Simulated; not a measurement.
Reactions of `[SiH3]B[CH2][SnH3]`.

Calculated with an electronic-structure code (gas phase, PBE0-D4/def2-TZVP geometries, no zero-point term in ΔE). CCSD(T)/CBS is the MP2 limit (def2-TZVPP, def2-QZVPP) plus CCSD(T) − MP2 in def2-TZVPP, frozen cores. This one scheme is used for every species. DFT in def2-TZVPP. B3LYP here is the variant with VWN-RPA as its local correlation; programs differ in this. Elements past krypton have def2 core potentials. For Br, Sn outer-core shells are correlated without core-valence functions, which leaves a few kJ/mol of doubt a bond. Scalar relativity is left out up to krypton. One conformer a species, not always the lowest. Close contacts that the SMILES don't draw, and that count in the energies: Br···B 2.29 Å in `[SiH3]BCBr`; H···Al 1.96 Å in `[AlH2][SiH2][CH2][SnH3]`.

```json
{"reaction": "`[SiH3]B[CH2][SnH3]` + `OCS` → `[SiH3]BOCS` + `[CH3][SnH3]`", "CCSD(T)/CBS(def2) (eV)": "-1.09"}
{"reaction": "`[SiH3]B[CH2][SnH3]` + `CCS` → `CC[S][SnH3]` + `CB[SiH3]`", "CCSD(T)/CBS(def2) (eV)": "?"}
{"reaction": "`[SiH3]B[CH2][SnH3]` + HBr → `[SiH3]BCBr` + `[SnH4]`", "CCSD(T)/CBS(def2) (eV)": "?"}
{"reaction": "`[SiH3]B[CH2][SnH3]` + `[SiH3]S` → `[SiH3][S][SnH3]` + `CB[SiH3]`", "CCSD(T)/CBS(def2) (eV)": "-0.47"}
{"reaction": "`[SiH3]B[CH2][SnH3]` + NH₃ → `[NH2][SnH3]` + `CB[SiH3]`", "CCSD(T)/CBS(def2) (eV)": "?"}
{"reaction": "`[SiH3]B[CH2][SnH3]` + `[AlH2][SiH2]Cl` → `[SiH3]BCl` + `[AlH2][SiH2][CH2][SnH3]`", "CCSD(T)/CBS(def2) (eV)": "0.16"}
{"reaction": "`[SiH3]B[CH2][SnH3]` + `C=C(N)O` → `C=C(O)B[SiH3]` + `N[CH2][SnH3]`", "CCSD(T)/CBS(def2) (eV)": "0.84"}
{"reaction": "`[SiH3]B[CH2][SnH3]` + `N1[SiH2]P1` → `[SiH3]N1[SiH2]P1` + `B[CH2][SnH3]`", "CCSD(T)/CBS(def2) (eV)": "-0.86"}
{"reaction": "`[SiH3]B[CH2][SnH3]` + `O=C(O)O` → `O=C(O)O[SiH3]` + `B[CH2][SnH3]`", "CCSD(T)/CBS(def2) (eV)": "-0.94"}
{"reaction": "`[SiH3]B[CH2][SnH3]` + CH₃NH₂ → `CNB[SiH3]` + `[CH3][SnH3]`", "CCSD(T)/CBS(def2) (eV)": "-1.21"}
```

Question: Fill in the missing values. (Best estimate.)

Answer: Computed: `[SiH3]B[CH2][SnH3]` + `CCS` → `CC[S][SnH3]` + `CB[SiH3]`: -0.35 eV; `[SiH3]B[CH2][SnH3]` + HBr → `[SiH3]BCBr` + `[SnH4]`: +0.64 eV; `[SiH3]B[CH2][SnH3]` + NH₃ → `[NH2][SnH3]` + `CB[SiH3]`: +0.39 eV.

Largest T1 diagnostic: 0.015, for `N1[SiH2]P1`.

Wall times of runs on species here (2 to 13 atoms): PBE0-D4/def2-TZVPP single point (27 runs), 0.46 to 4.8 s each; MP2/def2-QZVPP single point (23 runs), 4.7 to 46 s each; PBE0-D4/def2-TZVP relaxation (27 runs), 2.4 to 99 s each; PBE0-D4/def2-TZVP vibrational analysis (23 runs), 3.5 s to 3.9 min each. They ran on 2 to 4 threads of various AMD EPYC, Arm Neoverse and Intel Xeon processors (where recorded). Some hosts were shared, so the times are rough. The program was a development build.
